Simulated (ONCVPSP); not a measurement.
**PBE ONCV dataset for I (Z = 53), scalar-relativistic all-electron reference.**

ONCVPSP 4.0.1 input, shortened (lines: element, Z, core and valence counts, functional; n l f; lmax; l rc ep ncon nbas qcut; lloc lpopt rc5 dvloc0; l nproj debl; icmod fcfact rcfact), PBE, scalar-relativistic:

```
  I 53.00    8    3        4      upf
    1    0    2.00
    2    0    2.00
    2    1    6.00
    3    0    2.00
    3    1    6.00
    3    2   10.00
    4    0    2.00
    4    1    6.00
    4    2   10.00
    5    0    2.00
    5    1    4.75
    2
    0    1.55    0.00    4    8    5.00
    1    2.20    0.00    4    7    3.00
    2    1.30    0.00    4    8   12.80
    4    5    0.80    6.00
    0    2    2.90
    1    3    3.40
    2    3    1.80
    3    5.75    1.65
```

All-electron outer shells of the reference configuration (PBE, scalar-relativistic, ld1.x):

| shell | level (eV) | outermost node (bohr) | outermost maximum (bohr) |
| --- | --- | --- | --- |
| 4s | -182.85 | 0.37 | 0.68 |
| 4p | -129.82 | 0.37 | 0.72 |
| 4d | -52.53 | 0.35 | 0.78 |
| 5s | -19.52 | 0.88 | 1.70 |
| 5p | -9.06 | 0.96 | 2.02 |

(1) Does this generation succeed?

Answers

(1) No. ONCVPSP 4.0.1 stopped with "ERROR pspot: first pseudo wave function has node, program will stop": the optimised pseudo-wave of the first projector has a node, so the radial equation cannot be inverted for a potential. It happened in the s channel.

Cost: the ONCVPSP run behind this lasted 0.26 s of wall time on one thread (processor not recorded).
